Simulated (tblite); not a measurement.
Record of a relaxation.

Compound: C4H5BCl2.
Atom-mapped SMILES: `[Cl:1][B:2]([Cl:3])[C@H:4]1[CH:5]=[CH:6][CH2:7]1` (hydrogens: H8 on C4; H9 on C5; H10 on C6; H11, H12 on C7)

Computed with GFN2-xTB (tblite), gas phase: L-BFGS steps from a force-field or distance-geometry start until the largest atomic force falls under 0.01 eV/Å. 14 of its 31 geometries are shown.

Step 0: E = -582.8553 eV, largest atomic force 5.078 eV/Å
```
atom  x, y, z in Å  |  force x, y, z in eV/Å
Cl1     2.402    1.236   -0.407   -0.761  -1.794   0.608
B2      1.661   -0.368    0.123    1.421  -0.237  -0.230
Cl3     2.785   -1.827    0.380   -1.042   1.652  -0.255
C4      0.078   -0.550    0.279    3.194  -1.777   3.525
C5     -0.562    0.575    1.029   -2.464   1.357  -2.609
C6     -1.334    0.894   -0.101    1.583  -0.171   3.043
C7     -0.698   -0.214   -0.877   -2.858   0.897  -3.429
H8     -0.197   -1.537    0.729    0.389   0.464  -0.277
H9     -0.470    0.976    2.026    0.018  -0.158  -0.275
H10    -2.083    1.646   -0.314    0.267  -0.242   0.023
H11    -0.131    0.169   -1.750   -0.441  -0.522   0.189
H12    -1.448   -1.000   -1.143    0.694   0.531  -0.315
```

Step 2: E = -583.5392 eV, largest atomic force 1.216 eV/Å
```
atom  x, y, z in Å  |  force x, y, z in eV/Å
Cl1     2.381    1.187   -0.391   -0.408  -1.091   0.348
B2      1.697   -0.376    0.119    0.504  -0.250   0.050
Cl3     2.759   -1.782    0.372   -0.421   0.935  -0.195
C4      0.138   -0.571    0.338   -0.172   0.721  -0.271
C5     -0.591    0.594    1.010   -0.290  -0.085  -0.798
C6     -1.326    0.903   -0.070    0.561  -0.366   0.581
C7     -0.747   -0.193   -0.926    0.332   0.273   0.884
H8     -0.188   -1.533    0.727    0.300  -0.115   0.152
H9     -0.472    0.970    2.010   -0.095   0.055  -0.101
H10    -2.070    1.635   -0.310   -0.030   0.102   0.087
H11    -0.141    0.158   -1.751   -0.240  -0.141  -0.313
H12    -1.437   -0.991   -1.155   -0.040  -0.037  -0.424
```

Step 5: E = -583.6643 eV, largest atomic force 0.375 eV/Å
```
atom  x, y, z in Å  |  force x, y, z in eV/Å
Cl1     2.358    1.120   -0.370    0.045  -0.014   0.003
B2      1.709   -0.391    0.125   -0.364  -0.028   0.086
Cl3     2.741   -1.730    0.361    0.218  -0.100   0.011
C4      0.141   -0.553    0.336    0.038  -0.106   0.019
C5     -0.591    0.592    1.003    0.076   0.050   0.164
C6     -1.321    0.901   -0.060   -0.092   0.046  -0.156
C7     -0.736   -0.188   -0.906   -0.073  -0.008  -0.136
H8     -0.160   -1.527    0.733    0.200   0.032   0.082
H9     -0.481    0.973    1.999   -0.051   0.077   0.054
H10    -2.067    1.637   -0.300    0.041   0.003   0.107
H11    -0.164    0.146   -1.767   -0.103  -0.019  -0.122
H12    -1.430   -0.982   -1.181    0.063   0.066  -0.112
```

Step 7: E = -583.6745 eV, largest atomic force 0.163 eV/Å
```
atom  x, y, z in Å  |  force x, y, z in eV/Å
Cl1     2.357    1.108   -0.366    0.019   0.036  -0.003
B2      1.693   -0.395    0.131    0.093  -0.021   0.001
Cl3     2.750   -1.726    0.360    0.093  -0.058   0.022
C4      0.139   -0.554    0.335   -0.036   0.006   0.049
C5     -0.589    0.594    1.004   -0.045   0.035   0.012
C6     -1.320    0.900   -0.061   -0.014   0.032  -0.021
C7     -0.736   -0.189   -0.909   -0.098   0.080  -0.048
H8     -0.144   -1.524    0.739    0.038  -0.116   0.108
H9     -0.485    0.979    2.001   -0.034   0.036  -0.009
H10    -2.066    1.640   -0.293    0.042  -0.003   0.068
H11    -0.173    0.143   -1.776   -0.011   0.026  -0.101
H12    -1.426   -0.977   -1.192   -0.046  -0.053  -0.078
```

Step 9: E = -583.6782 eV, largest atomic force 0.132 eV/Å
```
atom  x, y, z in Å  |  force x, y, z in eV/Å
Cl1     2.358    1.106   -0.365    0.005   0.013   0.006
B2      1.692   -0.398    0.133    0.130  -0.016  -0.017
Cl3     2.759   -1.728    0.360    0.010   0.003   0.016
C4      0.136   -0.555    0.337   -0.011  -0.013  -0.016
C5     -0.591    0.597    1.005   -0.032  -0.037  -0.045
C6     -1.320    0.902   -0.062    0.021  -0.001   0.038
C7     -0.740   -0.186   -0.913    0.017  -0.037   0.015
H8     -0.135   -1.529    0.748   -0.014  -0.015   0.039
H9     -0.489    0.984    2.002   -0.029   0.022  -0.027
H10    -2.064    1.642   -0.286   -0.028   0.066   0.017
H11    -0.178    0.144   -1.786   -0.028   0.021   0.002
H12    -1.427   -0.978   -1.200   -0.041  -0.006  -0.029
```

Step 12: E = -583.6796 eV, largest atomic force 0.035 eV/Å
```
atom  x, y, z in Å  |  force x, y, z in eV/Å
Cl1     2.359    1.107   -0.364    0.013   0.000   0.007
B2      1.700   -0.400    0.133   -0.035   0.000  -0.003
Cl3     2.764   -1.730    0.362    0.017   0.002   0.014
C4      0.137   -0.557    0.337    0.030  -0.009  -0.015
C5     -0.593    0.594    1.004    0.021  -0.012   0.000
C6     -1.321    0.903   -0.062   -0.019  -0.017  -0.018
C7     -0.742   -0.188   -0.914   -0.008  -0.011   0.003
H8     -0.133   -1.531    0.754   -0.003   0.030  -0.011
H9     -0.493    0.987    1.999   -0.014  -0.002  -0.025
H10    -2.064    1.647   -0.281    0.023  -0.001   0.014
H11    -0.183    0.146   -1.788   -0.016   0.003   0.028
H12    -1.431   -0.978   -1.206   -0.010   0.018   0.007
```

Step 14: E = -583.6799 eV, largest atomic force 0.030 eV/Å
```
atom  x, y, z in Å  |  force x, y, z in eV/Å
Cl1     2.360    1.107   -0.363    0.009  -0.005   0.007
B2      1.700   -0.401    0.133   -0.009   0.002  -0.006
Cl3     2.766   -1.729    0.364    0.010   0.008   0.013
C4      0.138   -0.558    0.335   -0.011   0.008  -0.004
C5     -0.592    0.593    1.003    0.010   0.014  -0.006
C6     -1.322    0.901   -0.063   -0.004  -0.014   0.003
C7     -0.742   -0.189   -0.914   -0.019   0.010  -0.007
H8     -0.133   -1.530    0.755   -0.001  -0.002  -0.008
H9     -0.495    0.988    1.997    0.000  -0.005  -0.006
H10    -2.063    1.649   -0.280    0.023  -0.017   0.008
H11    -0.185    0.146   -1.787    0.003   0.006  -0.001
H12    -1.432   -0.977   -1.207   -0.012  -0.005   0.007
```

Step 16: E = -583.6800 eV, largest atomic force 0.016 eV/Å
```
atom  x, y, z in Å  |  force x, y, z in eV/Å
Cl1     2.361    1.106   -0.362    0.005  -0.004   0.006
B2      1.700   -0.401    0.132    0.011  -0.001  -0.005
Cl3     2.768   -1.729    0.365   -0.001   0.012   0.011
C4      0.138   -0.558    0.334   -0.011   0.001  -0.006
C5     -0.591    0.593    1.002    0.003   0.007  -0.004
C6     -1.322    0.900   -0.062    0.004   0.001   0.009
C7     -0.743   -0.189   -0.914   -0.004  -0.001  -0.006
H8     -0.133   -1.529    0.754   -0.002  -0.010  -0.006
H9     -0.496    0.988    1.996    0.009   0.000   0.010
H10    -2.061    1.649   -0.278   -0.005   0.002  -0.002
H11    -0.186    0.147   -1.786    0.001   0.004  -0.010
H12    -1.434   -0.977   -1.207   -0.010  -0.010   0.002
```

Step 18: E = -583.6801 eV, largest atomic force 0.018 eV/Å
```
atom  x, y, z in Å  |  force x, y, z in eV/Å
Cl1     2.362    1.106   -0.361    0.004   0.001   0.002
B2      1.700   -0.401    0.132   -0.001  -0.002   0.000
Cl3     2.768   -1.728    0.367    0.000   0.006   0.012
C4      0.138   -0.558    0.334    0.007  -0.008  -0.005
C5     -0.590    0.593    1.002    0.001  -0.006   0.004
C6     -1.322    0.900   -0.062    0.002   0.010  -0.003
C7     -0.744   -0.190   -0.915    0.003  -0.005   0.001
H8     -0.133   -1.529    0.754   -0.001  -0.003  -0.008
H9     -0.495    0.988    1.996    0.012   0.000   0.006
H10    -2.061    1.649   -0.278   -0.015   0.009  -0.004
H11    -0.186    0.148   -1.786   -0.010  -0.004  -0.004
H12    -1.435   -0.977   -1.206    0.000   0.001  -0.001
```

Step 21: E = -583.6802 eV, largest atomic force 0.025 eV/Å
```
atom  x, y, z in Å  |  force x, y, z in eV/Å
Cl1     2.365    1.105   -0.359   -0.004   0.007  -0.003
B2      1.700   -0.401    0.130   -0.007   0.005   0.008
Cl3     2.770   -1.725    0.373    0.004  -0.012   0.012
C4      0.138   -0.559    0.331    0.004   0.004   0.004
C5     -0.589    0.593    1.001   -0.007  -0.009  -0.001
C6     -1.322    0.900   -0.062   -0.001   0.004  -0.006
C7     -0.746   -0.190   -0.916   -0.004   0.012   0.007
H8     -0.134   -1.531    0.751    0.003   0.003  -0.007
H9     -0.492    0.987    1.996    0.013  -0.010  -0.019
H10    -2.062    1.649   -0.277    0.005  -0.010   0.005
H11    -0.189    0.148   -1.788   -0.017  -0.012   0.000
H12    -1.438   -0.978   -1.206    0.010   0.016   0.000
```

Step 23: E = -583.6804 eV, largest atomic force 0.025 eV/Å
```
atom  x, y, z in Å  |  force x, y, z in eV/Å
Cl1     2.368    1.105   -0.357   -0.014   0.004  -0.007
B2      1.700   -0.402    0.130    0.011   0.008   0.014
Cl3     2.773   -1.722    0.382   -0.004  -0.013   0.010
C4      0.138   -0.560    0.328   -0.011   0.014   0.002
C5     -0.587    0.592    1.000   -0.007   0.000  -0.009
C6     -1.322    0.901   -0.061   -0.001  -0.012   0.006
C7     -0.749   -0.190   -0.916   -0.003   0.014  -0.002
H8     -0.134   -1.532    0.746    0.006   0.002  -0.001
H9     -0.487    0.986    1.994    0.008  -0.009  -0.017
H10    -2.062    1.650   -0.276    0.017  -0.015   0.011
H11    -0.195    0.147   -1.790   -0.001  -0.003  -0.010
H12    -1.441   -0.978   -1.205    0.000   0.010   0.003
```

Step 25: E = -583.6805 eV, largest atomic force 0.020 eV/Å
```
atom  x, y, z in Å  |  force x, y, z in eV/Å
Cl1     2.369    1.106   -0.356   -0.017   0.000  -0.007
B2      1.701   -0.401    0.130    0.011   0.003   0.013
Cl3     2.774   -1.720    0.389   -0.013  -0.003   0.007
C4      0.138   -0.561    0.326    0.001   0.002  -0.007
C5     -0.587    0.591    0.999    0.005   0.002  -0.004
C6     -1.322    0.901   -0.061   -0.002  -0.012   0.005
C7     -0.750   -0.189   -0.917    0.007  -0.004  -0.012
H8     -0.134   -1.533    0.743    0.006   0.003   0.002
H9     -0.483    0.985    1.992    0.002   0.001   0.006
H10    -2.063    1.650   -0.274    0.002   0.001   0.008
H11    -0.199    0.146   -1.792    0.011   0.008  -0.014
H12    -1.443   -0.976   -1.205   -0.013  -0.001   0.003
```

Step 28: E = -583.6806 eV, largest atomic force 0.017 eV/Å
```
atom  x, y, z in Å  |  force x, y, z in eV/Å
Cl1     2.368    1.106   -0.355   -0.005   0.001  -0.007
B2      1.702   -0.400    0.133   -0.010  -0.004  -0.005
Cl3     2.774   -1.719    0.399   -0.008   0.004   0.008
C4      0.138   -0.561    0.322    0.013  -0.010  -0.004
C5     -0.585    0.590    0.998    0.011  -0.002   0.004
C6     -1.323    0.900   -0.061    0.005   0.008  -0.007
C7     -0.752   -0.188   -0.919    0.004  -0.008  -0.002
H8     -0.133   -1.534    0.739    0.003   0.001   0.001
H9     -0.477    0.983    1.991   -0.005   0.001   0.008
H10    -2.062    1.650   -0.271   -0.009   0.006   0.003
H11    -0.203    0.147   -1.797    0.002   0.005   0.004
H12    -1.447   -0.975   -1.204   -0.001  -0.002  -0.004
```

Step 30: E = -583.6807 eV, largest atomic force 0.010 eV/Å
```
atom  x, y, z in Å  |  force x, y, z in eV/Å
Cl1     2.368    1.107   -0.355   -0.003   0.001  -0.007
B2      1.702   -0.400    0.133   -0.003  -0.001  -0.009
Cl3     2.774   -1.718    0.402   -0.001   0.001   0.008
C4      0.139   -0.561    0.320   -0.004   0.000   0.002
C5     -0.584    0.590    0.997    0.002   0.001  -0.002
C6     -1.323    0.900   -0.061    0.007   0.005   0.000
C7     -0.752   -0.189   -0.920   -0.002   0.004   0.004
H8     -0.132   -1.534    0.737    0.001  -0.004   0.001
H9     -0.476    0.983    1.991   -0.005  -0.004  -0.003
H10    -2.063    1.650   -0.270    0.002  -0.004   0.005
H11    -0.204    0.147   -1.798    0.000   0.000   0.007
H12    -1.449   -0.975   -1.204    0.006   0.001  -0.004
```

**Question.** Summarise the path.

**Answer.** The energy falls by 19.03 kcal/mol from step 0 to step 30; nine tenths of that is first reached at step 3. It falls at every step. The largest force goes from 5.078 to 0.010 eV/Å. Among the bonds B2–Cl3 changes most, from 1.860 to 1.720 Å; the atoms move by 0.077 Å rms after alignment.

**Question.** Follow the three bonds and two angles with the largest change from start to end.

**Answer.** 
```tsv
step	E above end (kcal/mol)	largest force (eV/Å)	B2–Cl3 (Å)	C4–C7 (Å)	Cl1–B2 (Å)	C5–C4–C7 (°)	C4–C5–H9 (°)
0	19.03	5.078	1.860	1.433	1.845	89.8	135.0
1	6.39	2.299	1.818	1.569	1.809	84.5	127.9
3	1.28	0.567	1.730	1.583	1.741	83.8	128.2
4	0.72	0.514	1.710	1.573	1.724	84.0	128.5
5	0.38	0.375	1.707	1.564	1.717	84.4	129.0
7	0.14	0.163	1.715	1.564	1.717	84.6	129.4
8	0.09	0.171	1.719	1.568	1.718	84.6	129.5
9	0.06	0.132	1.721	1.571	1.718	84.5	129.5
10	0.04	0.061	1.720	1.572	1.718	84.5	129.6
12	0.02	0.035	1.719	1.572	1.718	84.4	129.8
13	0.02	0.036	1.719	1.572	1.718	84.4	129.9
14	0.02	0.030	1.719	1.572	1.718	84.4	130.0
16	0.02	0.016	1.720	1.572	1.719	84.4	130.1
17	0.01	0.016	1.720	1.572	1.718	84.4	130.1
18	0.01	0.018	1.720	1.572	1.718	84.4	130.1
20	0.01	0.021	1.719	1.572	1.718	84.4	130.1
21	0.01	0.025	1.719	1.572	1.718	84.4	130.1
22	0.01	0.027	1.719	1.572	1.718	84.4	130.1
23	0.01	0.025	1.719	1.572	1.719	84.4	130.1
25	0.00	0.020	1.720	1.572	1.719	84.4	130.0
26	0.00	0.019	1.720	1.572	1.718	84.4	129.9
27	0.00	0.022	1.720	1.572	1.718	84.4	129.9
29	0.00	0.011	1.720	1.572	1.718	84.4	129.9
30	0.00	0.010	1.720	1.572	1.718	84.4	130.0
```

What follows is the cost of the whole relaxation. The run took 0.19 s on one thread of an Arm Neoverse V1, shared host with 32 logical CPUs at a one-minute load of 25.
